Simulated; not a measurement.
Input (PBE0/def2-TZVPD):

Input:
```yaml
crystal:
  periodic: [false, false, false]
  atoms:
    - {symbol: Si, position_ang: [0.00000000, -0.00000000, -0.00000000]}
    - {symbol: H, position_ang: [-0.01759518, -0.02301502, 1.61556330]}
    - {symbol: H, position_ang: [0.01759518, 0.02301502, -1.61556330]}
    - {symbol: H, position_ang: [1.53014524, 0.00631692, 0.01675488]}
    - {symbol: H, position_ang: [-0.77074903, 1.32193119, 0.01043772]}
    - {symbol: H, position_ang: [-0.75939621, -1.32824811, -0.02719260]}
basis:
  gaussian:
    orbitals: def2-TZVPD
hamiltonian:
  xc: {name: PBE0}
total_charge: -1
magnetization: {spin_polarized: true, initial_magnetization: 2}
```

Output:

```
Functional definition: PBE0
integrals: 0.02 GiB planned
551 factors; their error is unknown
mean field: 0.24 GiB planned
mean field evaluation 1: about -7950.9821 eV, gradient 5.9e0 eV
mean field evaluation 2: about -7951.1978 eV, gradient 4.1e0 eV
mean field evaluation 4: about -7951.2905 eV, gradient 1.5e-1 eV
mean field evaluation 8: about -7951.2935 eV, gradient 1.0e-2 eV
mean field evaluation 16: about -7951.2935 eV, gradient 3.9e-5 eV
mean field -7951.29354537 eV, -292.2046482122 hartree, gradient 3.5e-5 eV, S^2 2.011651; 5 other end points of the search recorded, 0 dependent functions left out
reference -7951.29357779 eV, -292.2046494036 hartree; 11, 9 occupied and 77, 79 virtual orbitals, 551 factors
Total energy: -7951.29357779 eV, -292.2046494036 hartree
```
